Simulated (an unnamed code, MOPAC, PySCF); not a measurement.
Ligands exchanged one at a time, Ge F-OCH3. Gas-phase values, no solvent. One relaxed conformer stands for each flexible species; it need not be the lowest. Strings in code marks are SMILES.

Quantity: redistribution energy (mixed species minus the weighted end members), in kcal/mol. Semi-empirical values (MOPAC) are differences of heats of formation.

Level 1: frozen-core MP2/cc-pVDZ // B3LYP-D3(BJ)/def2-SVP (unnamed code)
Level 2: BP86/6-31G* // B3LYP-D3(BJ)/def2-SVP (PySCF)
Level 3: SVWN5/6-31G* // B3LYP-D3(BJ)/def2-SVP (PySCF)
Level 4: PM7 // B3LYP-D3(BJ)/def2-SVP (MOPAC)

| species | level 1 | level 2 | level 3 | level 4 |
|---|---|---|---|---|
| 1 of 4 F replaced by OCH3: `C[O][Ge]([F])([F])[F]` | -1.71 | -2.26 | -1.86 | -1.29 |
| 2 of 4 F replaced by OCH3: `C[O][Ge]([F])([F])[O]C` (C–O–Ge–F torsion 170°, F–Ge–O–C torsion 67°) | -2.23 | -3.03 | -2.61 | -1.77 |
| 3 of 4 F replaced by OCH3: `C[O][Ge]([F])([O]C)[O]C` | -1.79 | -2.41 | -1.85 | -1.85 |
